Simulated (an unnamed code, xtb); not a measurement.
C4H6BBr: which of two structures lies lower

Structure X: a singlet given by its coordinates. Structure Y: `B/C(Br)=C/C=C`, a singlet. Both are isolated molecules in the gas phase, relaxed with PBE-D3(BJ)/def2-SVP; the shapes shown needn't be the lowest conformers.

X (Å):

```
atom    x (Å)    y (Å)    z (Å)
   C  -1.7668  -0.8157  -0.1048
   C  -1.2099  -1.6578  -1.0128
   C   0.0101  -1.3027  -1.7135
   C   0.7320  -1.9647  -2.6387
   B  -1.1578   0.5912   0.2656
  Br   0.6036   0.4625  -1.1221
   H  -0.6218   0.7080   1.3595
   H  -1.7402   1.5874  -0.1415
   H  -2.6967  -1.1376   0.3994
   H  -1.6351  -2.6424  -1.2726
   H   0.3833  -2.9581  -2.9605
   H   1.6498  -1.5635  -3.0873
```

Close contacts (Å): C1–C2 1.36, C1–B5 1.58, C2–C3 1.45, C3–C4 1.35, C3–Br6 1.95, B5–Br6 2.25, C1–H9 1.11, C2–H10 1.10, C4–H11 1.10, C4–H12 1.10, B5–H7 1.22, B5–H8 1.22.

Y (Å):

```xyz
12

C    -0.6736    0.0648    0.0373
C     0.3845   -0.7496    0.3718
C     1.6750   -0.8526   -0.2661
C     2.6433   -1.7018    0.1613
B    -1.9944    0.0575    0.8212
Br   -0.5139    1.2611   -1.4612
H    -2.0772   -0.7060    1.7673
H    -2.9263    0.7749    0.5247
H     0.2059   -1.4035    1.2447
H     1.8540   -0.2002   -1.1373
H     2.4832   -2.3617    1.0300
H     3.6194   -1.7612   -0.3433
```

Task: Which of the two would you expect CCSD(T)/def2-SVP + ΔMP2/def2-TZVPP electronic energies to favour?

Result: Too close to call at this level: CCSD(T)/def2-SVP + ΔMP2/def2-TZVPP gives E(Y) − E(X) = +0.04 kcal/mol.

The same difference at several levels:

```json
{"level": "GFN2-xTB", "geometry": "GFN2-xTB", "E(Y) − E(X) (kcal/mol)": "+5.60", "departure from the last row (kcal/mol)": "+5.56", "job, with rough time for the two": "optimisation"}
{"level": "HF/STO-3G", "geometry": "GFN2-xTB", "E(Y) − E(X) (kcal/mol)": "+9.11", "departure from the last row (kcal/mol)": "+9.07", "job, with rough time for the two": "single point, 0.44 s"}
{"level": "r2SCAN-D4/def2-SVP", "geometry": "GFN2-xTB", "E(Y) − E(X) (kcal/mol)": "+0.85", "departure from the last row (kcal/mol)": "+0.82", "job, with rough time for the two": "single point, 3.2 s"}
{"level": "PBE-D3(BJ)/def2-SVP", "geometry": "PBE-D3(BJ)/def2-SVP", "E(Y) − E(X) (kcal/mol)": "+2.45", "departure from the last row (kcal/mol)": "+2.41", "job, with rough time for the two": "optimisation, 17 s"}
{"level": "HF/def2-SVP", "geometry": "PBE-D3(BJ)/def2-SVP", "E(Y) − E(X) (kcal/mol)": "−11.19", "departure from the last row (kcal/mol)": "−11.23", "job, with rough time for the two": "part of the CCSD(T) run"}
{"level": "MP2/def2-SVP", "geometry": "PBE-D3(BJ)/def2-SVP", "E(Y) − E(X) (kcal/mol)": "−1.66", "departure from the last row (kcal/mol)": "−1.70", "job, with rough time for the two": "part of the CCSD(T) run"}
{"level": "CCSD(T)/def2-SVP", "geometry": "PBE-D3(BJ)/def2-SVP", "E(Y) − E(X) (kcal/mol)": "−2.32", "departure from the last row (kcal/mol)": "−2.36", "job, with rough time for the two": "single point"}
{"level": "CCSD(T)/def2-SVP + ΔMP2/def2-TZVPP", "geometry": "PBE-D3(BJ)/def2-SVP", "E(Y) − E(X) (kcal/mol)": "+0.04", "departure from the last row (kcal/mol)": "", "job, with rough time for the two": "single point, 50 s"}
```

The largest departure from CCSD(T)/def2-SVP + ΔMP2/def2-TZVPP is that of HF/def2-SVP, 11.23 kcal/mol. The last row adds to CCSD(T) the change of the MP2 difference between the two basis sets, here +2.36 kcal/mol.

With thermal terms from frequencies at re-optimised GFN2-xTB minima (ideal gas, soft modes damped towards free rotors, one conformer each, 298.15 K, 1 atm): on the last row, ΔE + ΔZPE = −0.56, ΔH = +0.01, ΔG = −1.48 kcal/mol.

The correlated steps freeze 14 core orbitals; the filled d shell of Br is correlated, in a basis made for valence electrons. Run with the unnamed code, xtb 6.7.1; the last row on 2 threads of Intel(R) Xeon(R) 6975P-C (Granite Rapids) on a shared host.
